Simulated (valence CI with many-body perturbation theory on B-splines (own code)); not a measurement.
## E1 line list for Db⁷¹⁺

Calculated by configuration interaction combined with many-body perturbation theory (CI+MBPT): six valence electrons over a frozen Dirac-Fock core [Ar] 3d10, radial functions for each j: 9 s, 9 p, 8 d, 6 f, 3 g, 1 h, with the one-electron correlation potential Σ1 (screened to all orders), the two-electron term Σ2, the three-electron term Σ3, Breit, model QED; selected single and double excitations, second order for the rest, scaled by the run's own slope (own B-spline code, finite nucleus).

No measured spectrum was set against this ion. As an estimate, large intervals hold to a few tenths of a per cent, small ones and those within an open d or f shell to about a per cent. Among the levels kept, up to 690 cm⁻¹ of a level comes from second order outside the variational space, and about a tenth of that is noise between levels of different J, which matters for small intervals.

Lines 51 to 100 of 154 in falling wavelength, among levels below 951.22 eV, chosen from the strongest by gf and those to the six lowest levels. Wavelengths and rates use the calculated energies. Electric multipoles are in the length gauge with retardation, E1 and E2 with the static RPA response of the core. Weak lines are less certain than strong ones. Lines between different terms over intervals too small for the method are left out, as are lines whose strength nearly cancels. The highest levels of a list are the least certain.

Levels are named by their leading jj configuration (3d3/2^4 stands for four electrons in 3d with j = 3/2), which in mixed levels can hold well under half, so a name can repeat and another be missing. Letters in brackets count levels of one name in rising energy.

```tsv
λ vac (Å)	Upper	Lower	A (s⁻¹)	log gf	Branch %
46.99	(4s^2 4p1/2^2 4d3/2 4d5/2) J=2	(4s^2 4p1/2^2 4p3/2 4d5/2) J=3	2.48e+10	-1.39	1.9
46.89	(4s^2 4p1/2 4p3/2^2 4d3/2) J=0	(4s^2 4p1/2 4p3/2^3) J=1	9.06e+10	-1.52	97.5
46.75	(4s^2 4p1/2 4p3/2^2 4d3/2) J=2 [c]	(4s^2 4p1/2^2 4d3/2 4d5/2) J=3	5.13e+07	-4.08	0.0
46.12	(4s^2 4p1/2^2 4d3/2^2) J=2	(4s^2 4p1/2^2 4p3/2 4d3/2) J=3	3.52e+10	-1.25	28.2
46.06	(4s^2 4p1/2^2 4d3/2^2) J=2	(4s^2 4p1/2^2 4p3/2 4d3/2) J=1	4.18e+10	-1.18	33.5
45.86	(4s^2 4p1/2^2 4p3/2 4d3/2) J=2	(4s^2 4p1/2^2 4p3/2^2) J=2	4.45e+10	-1.15	100.0
45.44	(4s^2 4p1/2^2 4d3/2 4d5/2) J=3	(4s^2 4p1/2^2 4p3/2 4d5/2) J=2	2.91e+10	-1.20	2.9
44.96	(4s^2 4p1/2^2 4d3/2^2) J=2	(4s^2 4p1/2^2 4p3/2 4d3/2) J=2	4.79e+10	-1.14	38.3
44.76	(4s^2 4p1/2^2 4p3/2 4d3/2) J=1	(4s^2 4p1/2^2 4p3/2^2) J=2	7.40e+10	-1.18	70.9
44.71	(4s^2 4p1/2^2 4p3/2 4d3/2) J=3	(4s^2 4p1/2^2 4p3/2^2) J=2	1.38e+10	-1.54	100.0
44.52	(4s^2 4p1/2 4p3/2^2 4d3/2) J=2 [b]	(4s^2 4p1/2 4p3/2^3) J=2	1.58e+10	-1.63	1.4
44.30	(4s^2 4p1/2^2 4d3/2 4d5/2) J=2	(4s^2 4p1/2^2 4p3/2 4d5/2) J=2	1.42e+09	-2.68	0.1
44.14	(4s^2 4p1/2^2 4d3/2 4d5/2) J=3	(4s^2 4p1/2^2 4p3/2 4d5/2) J=4	2.69e+10	-1.26	2.7
43.74	(4s^2 4p1/2^2 4p3/2 4f5/2) J=2	(4s^2 4p1/2^2 4p3/2 4d5/2) J=1	6.23e+09	-2.05	0.4
43.65	(4s^2 4p1/2^2 4d3/2 4d5/2) J=4	(4s^2 4p1/2^2 4p3/2 4d5/2) J=4	7.18e+10	-0.73	16.6
43.62	(4s^2 4p1/2^2 4p3/2 4f5/2) J=3	(4s^2 4p1/2^2 4p3/2 4d5/2) J=3	1.96e+10	-1.41	1.1
43.57	(4s^2 4p1/2 4p3/2^2 4d3/2) J=2 [b]	(4s^2 4p1/2 4p3/2^3) J=1	4.53e+09	-2.19	0.4
43.56	(4s^2 4p1/2^2 4d3/2 4d5/2) J=1	(4s^2 4p1/2^2 4p3/2 4d5/2) J=2	5.15e+10	-1.36	3.2
43.53	(4s^2 4p1/2^2 4d3/2^2) J=0	(4s^2 4p1/2^2 4p3/2 4d3/2) J=1	1.58e+11	-1.35	100.0
43.40	(4s^2 4p1/2^2 4p3/2 4f5/2) J=1	(4s^2 4p1/2^2 4p3/2 4d5/2) J=1	1.25e+10	-1.98	1.0
42.73	(4s^2 4p1/2^2 4p3/2 4f5/2) J=2	(4s^2 4p1/2^2 4p3/2 4d5/2) J=3	1.54e+10	-1.68	1.1
42.52	(4s^2 4p1/2 4p3/2^2 4d3/2) J=3 [b]	(4s^2 4p1/2 4p3/2^3) J=2	6.29e+09	-1.92	0.0
42.09	(4s^2 4p1/2 4p3/2^2 4d3/2) J=2 [c]	(4s^2 4p1/2 4p3/2^3) J=2	9.35e+08	-2.91	0.0
41.64	(4s^2 4p1/2 4p3/2^2 4d3/2) J=1 [b]	(4s^2 4p1/2 4p3/2^3) J=2	2.02e+10	-1.80	0.1
41.50	(4s^2 4p1/2^2 4p3/2 4f5/2) J=4	(4s^2 4p1/2^2 4p3/2 4d5/2) J=3	2.77e+08	-3.19	0.0
41.29	(4s^2 4p1/2^2 4p3/2 4f5/2) J=3	(4s^2 4p1/2^2 4p3/2 4d5/2) J=2	7.50e+08	-2.87	0.0
41.24	(4s^2 4p1/2 4p3/2^2 4d3/2) J=2 [c]	(4s^2 4p1/2 4p3/2^3) J=1	6.56e+09	-2.08	0.0
40.81	(4s^2 4p1/2 4p3/2^2 4d3/2) J=1 [b]	(4s^2 4p1/2 4p3/2^3) J=1	1.24e+10	-2.03	0.0
40.50	(4s^2 4p1/2^2 4p3/2 4f5/2) J=2	(4s^2 4p1/2^2 4p3/2 4d5/2) J=2	1.21e+10	-1.83	0.8
40.21	(4s^2 4p1/2^2 4p3/2 4f5/2) J=3	(4s^2 4p1/2^2 4p3/2 4d5/2) J=4	5.85e+07	-4.00	0.0
40.20	(4s^2 4p1/2^2 4p3/2 4f5/2) J=1	(4s^2 4p1/2^2 4p3/2 4d5/2) J=2	8.92e+09	-2.19	0.7
38.41	(4s^2 4p1/2^2 4p3/2 4f5/2) J=4	(4s^2 4p1/2^2 4p3/2 4d5/2) J=4	3.83e+09	-2.12	0.1
37.85	(4s^2 4p1/2^2 4p3/2 4f7/2) J=3	(4s^2 4p1/2^2 4p3/2 4d5/2) J=3	9.57e+10	-0.84	14.8
37.66	(4s^2 4p1/2^2 4p3/2 4f7/2) J=4	(4s^2 4p1/2^2 4p3/2 4d5/2) J=3	2.53e+11	-0.32	38.8
37.18	(4s^2 4p1/2^2 4p3/2 4f7/2) J=2	(4s^2 4p1/2^2 4p3/2 4d5/2) J=1	3.58e+11	-0.43	56.0
36.45	(4s^2 4p1/2^2 4p3/2 4f7/2) J=2	(4s^2 4p1/2^2 4p3/2 4d5/2) J=3	1.92e+08	-3.72	0.0
36.09	(4s^2 4p1/2^2 4p3/2 4f7/2) J=3	(4s^2 4p1/2^2 4p3/2 4d5/2) J=2	5.35e+11	-0.14	82.6
35.30	(4s^2 4p1/2^2 4p3/2 4f7/2) J=5	(4s^2 4p1/2^2 4p3/2 4d5/2) J=4	7.16e+11	0.17	100.0
35.26	(4s^2 4p1/2^2 4p3/2 4f7/2) J=3	(4s^2 4p1/2^2 4p3/2 4d5/2) J=4	3.76e+09	-2.31	0.6
35.10	(4s^2 4p1/2^2 4p3/2 4f7/2) J=4	(4s^2 4p1/2^2 4p3/2 4d5/2) J=4	1.69e+11	-0.55	26.0
34.81	(4s^2 4p1/2^2 4p3/2 4f7/2) J=2	(4s^2 4p1/2^2 4p3/2 4d5/2) J=2	2.66e+11	-0.62	41.6
34.73	(4s^2 4p1/2 4p3/2^2 4d3/2) J=2 [a]	(4s^2 4p1/2^2 4d3/2^2) J=2	1.08e+08	-4.01	0.4
34.12	(4s^2 4p1/2 4p3/2^2 4d3/2) J=3 [a]	(4s^2 4p1/2^2 4d3/2^2) J=2	6.40e+08	-3.11	0.2
34.11	(4s^2 4p1/2 4p3/2^3) J=1	(4s^2 4p1/2^2 4p3/2 4d3/2) J=1	1.45e+08	-4.12	4.5
33.97	(4s^2 4p1/2 4p3/2^3) J=1	(4s^2 4p1/2^2 4p3/2 4d3/2) J=0	1.72e+08	-4.05	5.4
33.58	(4s^2 4p1/2 4p3/2^3) J=2	(4s^2 4p1/2^2 4p3/2 4d3/2) J=3	6.18e+07	-4.28	1.4
33.55	(4s^2 4p1/2 4p3/2^3) J=2	(4s^2 4p1/2^2 4p3/2 4d3/2) J=1	8.86e+08	-3.13	20.3
33.50	(4s^2 4p1/2 4p3/2^3) J=1	(4s^2 4p1/2^2 4p3/2 4d3/2) J=2	2.64e+07	-4.88	0.8
32.96	(4s^2 4p1/2 4p3/2^3) J=2	(4s^2 4p1/2^2 4p3/2 4d3/2) J=2	1.77e+09	-2.84	40.6
32.42	(4s^2 4p1/2 4p3/2^2 4d3/2) J=1 [b]	(4s^2 4p1/2^2 4d3/2^2) J=0	2.26e+09	-2.97	0.0
```

The run behind this took 11 min of wall time on one thread of Intel Xeon at 2.3 GHz. The host was shared, so the time is rough.
